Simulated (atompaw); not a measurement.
## PBEsol PAW (atompaw) dataset for zirconium, scalar-relativistic all-electron reference.

atompaw 4.2.0.5 input, output lines left out:

```
Zr 40
GGA-PBESOL scalarrelativistic loggrid 1500 logderivrange -6 5 276
5 5 4 0 0 0
5 0 1
5 1 1
4 2 2
0 0 0
c
c
c
v
v
c
c
v
v
c
v
2
2.55 2.15 2.20 1.75
n
n
y
0.05
n
custom polynom2 7 10 vanderbiltortho besselshape
3 0 troulliermartins
1.50
2.55
1.50
2.45
2.00
2.55
```

All-electron outer shells of the reference configuration (PBEsol, scalar-relativistic, ld1.x):

```
shell  level (eV)  outermost node (bohr)  outermost maximum (bohr)
   3p     -318.62                   0.18                      0.40
   3d     -175.94                      –                      0.35
   4s      -55.70                   0.55                      1.08
   4p      -33.66                   0.56                      1.17
   5s       -5.18                   1.46                      3.11
   4d       -4.66                   0.58                      1.59
   5p       -2.05                   1.69                      4.05
```

(1) Does the generator finish with these settings?

## Answers

(1) No. atompaw 4.2.0.5 stopped with "atompaw: The overlap operator has at least one negative eigenvalue!": the overlap operator built from these waves and projectors is not positive definite.

Timing: the atompaw run behind this lasted 7.5 s of wall time on one thread (processor not recorded).
